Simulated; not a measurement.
All-electron atom: U11+ in [Xe] 4f14 5d10 6s1 6p2 (not the ground configuration). Calculated with a radial shooting solver on a logarithmic mesh with Libxc functionals: scalar-relativistic Kohn-Sham, LDA (Slater exchange, Perdew-Wang correlation), spin-polarised, spherical densities, finite nucleus; open shells are filled with parallel spins first (spin-orbit coupling, left out, can overturn this in heavy ions); Fermi nuclear charge, rms radius 5.8571 fm.

Radial electron density D(r) = 4 pi r^2 rho(r):

| r (bohr) | D(r) (e/bohr) | spin D(r) |
|---|---|---|
| 0.001298 | 30.64 | 0.00818 |
| 0.001487 | 36.21 | 0.00959 |
| 0.001717 | 42.96 | 0.0113 |
| 0.001983 | 50.61 | 0.0131 |
| 0.00229 | 59.17 | 0.0151 |
| 0.002645 | 68.55 | 0.0172 |
| 0.003055 | 78.61 | 0.0193 |
| 0.003528 | 89.07 | 0.0214 |
| 0.004074 | 99.57 | 0.0233 |
| 0.004705 | 109.6 | 0.0248 |
| 0.005434 | 118.6 | 0.0259 |
| 0.006275 | 125.8 | 0.0264 |
| 0.007247 | 130.7 | 0.0265 |
| 0.008303 | 132.7 | 0.0264 |
| 0.009589 | 132.0 | 0.0267 |
| 0.01107 | 128.7 | 0.0282 |
| 0.01279 | 123.8 | 0.0322 |
| 0.01477 | 119.1 | 0.0403 |
| 0.01706 | 116.7 | 0.0537 |
| 0.0197 | 118.9 | 0.0727 |
| 0.02275 | 126.9 | 0.0956 |
| 0.02628 | 140.4 | 0.118 |
| 0.03035 | 157.0 | 0.132 |
| 0.03505 | 172.0 | 0.128 |
| 0.04047 | 180.2 | 0.102 |
| 0.04674 | 178.3 | 0.0570 |
| 0.05355 | 167.8 | 0.0119 |
| 0.06185 | 153.2 | -0.00991 |
| 0.07142 | 143.8 | 0.0223 |
| 0.08249 | 146.1 | 0.111 |
| 0.09526 | 158.8 | 0.215 |
| 0.11 | 171.6 | 0.259 |
| 0.1271 | 171.4 | 0.193 |
| 0.1467 | 153.0 | 0.0592 |
| 0.1695 | 126.0 | -0.00328 |
| 0.1957 | 107.8 | 0.119 |
| 0.226 | 108.3 | 0.362 |
| 0.261 | 119.9 | 0.484 |
| 0.3015 | 124.4 | 0.323 |
| 0.3454 | 111.7 | 0.0650 |
| 0.3989 | 85.09 | 0.0620 |
| 0.4606 | 59.38 | 0.493 |
| 0.532 | 44.77 | 0.975 |
| 0.6144 | 39.76 | 0.943 |
| 0.7096 | 36.58 | 0.379 |
| 0.8195 | 30.26 | 0.00820 |
| 0.9464 | 21.63 | 0.555 |
| 1.093 | 13.80 | 1.87 |
| 1.262 | 8.429 | 3.01 |
| 1.458 | 5.089 | 3.15 |
| 1.684 | 2.864 | 2.33 |
| 1.929 | 1.417 | 1.30 |
| 2.228 | 0.5193 | 0.501 |
| 2.572 | 0.1367 | 0.135 |
| 2.971 | 0.02443 | 0.0243 |
| 3.431 | 0.002810 | 0.00281 |
| 3.963 | 0.0001956 | 0.000196 |

D(r) has 4 maxima, at r = 0.00857, 0.0425, 0.118, 0.292 bohr, and minima at 0.0173, 0.0749, 0.209 bohr, inside which lie 1.84, 10.87, 30.08 electrons.

Run time: the calculation behind this took 0.47 s of wall time on one thread (processor not recorded).
